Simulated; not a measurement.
The input:
Input:
```yaml
crystal:
  periodic: [false, false, false]
  atoms:
    - {symbol: Si, position_ang: [1.61020685, -0.06981424, 0.15318059]}
    - {symbol: N, position_ang: [-0.07554875, -0.50750015, -0.30506465]}
    - {symbol: Si, position_ang: [-1.51933345, 0.33207287, -0.04579283]}
    - {symbol: H, position_ang: [2.17352014, -1.20371441, -0.73162066]}
    - {symbol: H, position_ang: [1.18092653, 1.29518758, 0.69180555]}
    - {symbol: H, position_ang: [2.10678990, -0.63600576, 1.45820873]}
    - {symbol: H, position_ang: [-0.12425191, -1.28894166, -0.94326770]}
    - {symbol: H, position_ang: [-2.63063371, -0.55357444, -0.48159288]}
    - {symbol: H, position_ang: [-1.76361176, 1.62045103, -0.75044676]}
    - {symbol: H, position_ang: [-1.68612541, 0.64747801, 1.38893781]}
basis:
  gaussian:
    orbitals: STO-3G
total_charge: -1
magnetization: {spin_polarized: true, initial_magnetization: 5}
correlation: {method: mp2}
```

Question: What MP2 correlation energy does MP2/STO-3G give?

Answer: -0.0930 Eh

Question: What is the computed number of basis functions (MP2/STO-3G)?

Answer: 30

Question: What is the computed total energy (MP2/STO-3G)?

Answer: -628.0959 Eh

Question: Give the SCF-reference <S^2> at the level MP2/STO-3G.

Answer: 8.778

The input sets five unpaired electrons, so these values are for a sextet, a highly excited state of the disilazane anion, whose ground state should be a doublet. A gas-phase anion may not be bound at this level; its values then depend on the basis.
